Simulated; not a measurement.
Species: At II. Configuration: [Xe] 4f14 5d9 6s1.5 6p5.5 (fractional occupations, a model configuration).

All-electron calculation, scalar-relativistic Kohn-Sham, PBE, spin-polarised, spherical densities, finite nucleus; open shells are filled with parallel spins first (spin-orbit coupling, left out, can overturn this in heavy ions); Fermi nuclear charge, rms radius 5.5391 fm. Program: a radial shooting solver on a logarithmic mesh with Libxc functionals.

Energy parts (eV):
| part | energy |
|---|---|
| total | -621997.53 |
| kinetic | 710092.84 |
| electron-nucleus | -1556801.30 |
| Hartree | 235877.09 |
| exchange-correlation | -11166.16 |

Orbitals (lengths in bohr, moments of r in powers of bohr; r(90%) holds 90 % of the orbital's charge):
| orbital | occ. | eigenvalue (eV) | <r> | <r^2> | r(90%) |
|---|---|---|---|---|---|
| 1s up | 1 | -95874.08 | 0.01529 | 0.0003253 | 0.0281 |
| 1s down | 1 | -95874.04 | 0.01529 | 0.0003253 | 0.0281 |
| 2s up | 1 | -17396.94 | 0.06431 | 0.004911 | 0.100 |
| 2s down | 1 | -17396.79 | 0.06431 | 0.004911 | 0.100 |
| 2p up | 3 | -14805.16 | 0.05883 | 0.004236 | 0.0961 |
| 2p down | 3 | -14805.02 | 0.05883 | 0.004236 | 0.0961 |
| 3s up | 1 | -4257.635 | 0.1659 | 0.03151 | 0.243 |
| 3s down | 1 | -4257.557 | 0.1659 | 0.03151 | 0.243 |
| 3p up | 3 | -3521.907 | 0.1685 | 0.03294 | 0.252 |
| 3p down | 3 | -3521.822 | 0.1685 | 0.03293 | 0.252 |
| 3d up | 5 | -2804.171 | 0.1528 | 0.02731 | 0.237 |
| 3d down | 5 | -2804.046 | 0.1528 | 0.02731 | 0.237 |
| 4s up | 1 | -1015.605 | 0.3633 | 0.1489 | 0.520 |
| 4s down | 1 | -1015.440 | 0.3633 | 0.1489 | 0.520 |
| 4p up | 3 | -774.5146 | 0.3884 | 0.1713 | 0.562 |
| 4p down | 3 | -774.3563 | 0.3884 | 0.1713 | 0.562 |
| 4d up | 5 | -505.5776 | 0.4063 | 0.1903 | 0.603 |
| 4d down | 5 | -505.3939 | 0.4063 | 0.1902 | 0.603 |
| 4f up | 7 | -211.3568 | 0.4175 | 0.2069 | 0.657 |
| 4f down | 7 | -211.1411 | 0.4173 | 0.2066 | 0.656 |
| 5s up | 1 | -202.7843 | 0.7869 | 0.6925 | 1.12 |
| 5s down | 1 | -201.9781 | 0.7863 | 0.6913 | 1.11 |
| 5p up | 3 | -132.9058 | 0.8903 | 0.8908 | 1.27 |
| 5p down | 3 | -131.9740 | 0.8895 | 0.8892 | 1.27 |
| 5d up | 5 | -54.7166 | 1.101 | 1.387 | 1.63 |
| 5d down | 4 | -53.6601 | 1.100 | 1.385 | 1.63 |
| 6s up | 1 | -30.9359 | 1.862 | 3.886 | 2.67 |
| 6s down | 0.5 | -29.9582 | 1.872 | 3.932 | 2.69 |
| 6p up | 3 | -16.4534 | 2.353 | 6.255 | 3.43 |
| 6p down | 2.5 | -15.7090 | 2.384 | 6.430 | 3.49 |

The highest occupied level is 6p down at -15.709 eV. The electron density at the nucleus is 3.807e+06 e/bohr^3 (large components only). Spin moment in Bohr magnetons: 2.

Run on one thread of a shared host, so times are rough (Arm Neoverse N1): 0.39 s of CPU time, 0.39 s wall, 15 iterations on 2360 mesh points.
